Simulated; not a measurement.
Correlation energies from several functionals, in hartree. Species: Mt4+ [Rn] 5f14 6d5; Ba+ [Xe] 6s1. All-electron calculation, non-relativistic Kohn-Sham, exchange-only B88, spin-polarised, spherical densities, point nucleus. Program: a radial shooting solver on a logarithmic mesh with Libxc functionals. Every spin shell is full or empty, so the densities are truly spherical. Functionals are evaluated on that one density, not self-consistently.

| functional | Mt4+ | Ba+ |
|---|---|---|
| PW92 | -11.599 | -5.3187 |
| Wigner | -5.6416 | -2.9133 |
| Chachiyo | -11.483 | -5.2514 |
| PBE | -7.0129 | -2.9847 |
| LYP | -5.9014 | -2.8069 |
| P86 | -7.8320 | -3.3900 |
| PW91 | -7.5003 | -3.2243 |
| AM05 | -11.011 | -4.9627 |
| TPSS | -7.0053 | -2.9847 |
| revTPSS | -7.0491 | -3.0195 |
| SCAN | -7.0533 | -2.9864 |
| r2SCAN | -7.0515 | -3.0056 |

Of two timed runs behind this, the shorter needed 0.34 s of wall time and the longer 0.5 s, on one thread (processor not recorded).
